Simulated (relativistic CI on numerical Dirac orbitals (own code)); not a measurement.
**Electric-dipole lines of No²²⁺**

Method of calculation: Dirac-Coulomb-Breit CI, orbitals from a KLI potential per configuration, model QED, unscaled Slater integrals (own radial code, finite nucleus).

Configuration list (outside the closed core [Xe] 4f14): 5d10 6s2, 5d10 6s 5f, 5d10 6s 6p, 5d10 6s 6d, 5d9 6s2 5f, 5d10 5f 6d, 5d10 6s 6f, 5d10 5f 5g, 5d10 6p 6d, 5d10 5f2, 5d9 5f3, 5d10 6p2, 5d9 5f 6p2, 5d10 5f 6p, 5d9 5f2 6p. Double excitations out of closed p, d and f shells are left out; levels of such configurations are missing from the list, as are those of other unlisted configurations, and high levels can miss mixing partners.

```
λ vac (nm)                  Lower                  Upper   A (s⁻¹)        gf  Branching (%)
    9.8579   5d10 6s 5f 3F°_4 [4]   5d10 6s 6d 3D_3 [40]  1.67e+11  1.71e+00           50.7
    10.210     5d10 5f2 1I_6 [16]  5d10 5f 6d 3G°_5 [60]  2.26e+11  3.88e+00           64.9
    10.406      5d10 5f2 3H_4 [6]  5d10 5f 6d 3G°_3 [42]  1.99e+11  2.26e+00           46.9
    12.519  5d10 6s 6p 3P°_1 [19]   5d10 6s 6d 3D_2 [39]  3.64e+11  4.27e+00           64.7
    13.198   5d10 5f 6p 3G_3 [21]  5d10 5f 6d 3H°_4 [43]  2.04e+11  4.79e+00           74.8
    13.224   5d10 5f 6p 3G_4 [24]  5d10 5f 6d 3H°_5 [48]  1.96e+11  5.65e+00           62.8
    15.454   5d10 6s 5f 3F°_2 [2]   5d10 5f 6p 3D_1 [31]  1.47e+11  1.58e+00          100.0
    15.565   5d10 6s 5f 1F°_3 [5]   5d10 5f 6p 1D_2 [35]  1.36e+11  2.47e+00           94.6
    15.710   5d10 6s 5f 3F°_2 [2]   5d10 5f 6p 3F_2 [29]  1.06e+11  1.96e+00           75.6
    15.713   5d10 6s 5f 3F°_4 [4]   5d10 5f 6p 3G_5 [34]  1.39e+11  5.66e+00          100.0
    15.722   5d10 6s 5f 3F°_3 [3]   5d10 5f 6p 3G_4 [30]  1.30e+11  4.32e+00           93.9
    15.753   5d10 6s 5f 3F°_4 [4]   5d10 5f 6p 3F_4 [33]  6.90e+10  2.31e+00           50.4
    15.957   5d10 6s 5f 3F°_2 [2]   5d10 5f 6p 3F_3 [28]  6.14e+10  1.64e+00           45.9
    16.001   5d10 6s 5f 1F°_3 [5]   5d10 5f 6p 3F_4 [33]  6.25e+10  2.16e+00           45.7
    16.047   5d10 6s 5f 1F°_3 [5]   5d10 5f 6p 3D_3 [32]  8.99e+10  2.43e+00           65.2
    16.083   5d10 6s 5f 3F°_3 [3]   5d10 5f 6p 3F_3 [28]  6.66e+10  1.81e+00           49.9
    16.207      5d10 6s2 1S_0 [1]  5d10 6s 6p 1P°_1 [27]  1.46e+11  1.73e+00           99.9
    18.803  5d10 6s 6p 3P°_2 [25]   5d10 6s 6d 3D_3 [40]  1.48e+11  5.48e+00           44.7
    20.406   5d10 5f 6p 3G_4 [30]  5d10 5f 6d 3G°_5 [53]  8.60e+10  5.91e+00           29.3
    20.551   5d10 5f 6p 3G_5 [34]  5d10 5f 6d 3H°_6 [58]  9.47e+10  7.79e+00           66.5
```

Terms are leading LS components. Brackets give the number of a level in order of energy, since labels repeat. The list gives strong lines, with weight on those to low levels, without lines whose two gauges differ by over a factor of 2.5, among the lowest 200 of 1417 levels, so that lines to higher ones, which can be the strongest, are missing. Levels whose partners in the same complex of configurations lie outside the list can be far off, and so can their lines. Rates are taken at the computed energies, electric ones in the length gauge.

At this charge transitions that keep the count of f electrons are usually good to a few per cent. Terms inside the open d or f shell come out 10 to 20 % too wide with unscaled integrals. Levels that differ in their count of f electrons can be misplaced by several ten thousand cm⁻¹, since the correlation energy of f electrons is missing or only estimated; rates across such gaps can be off by orders of magnitude.

LS names give the leading component of a level, which can be under half, so a name can repeat, a term be missing and a line seem to break the LS rules.

Cost: the calculation behind this took 2.2 s of wall time on one thread of Intel Xeon Platinum 8488C (Sapphire Rapids). The host was shared, so the time is rough.
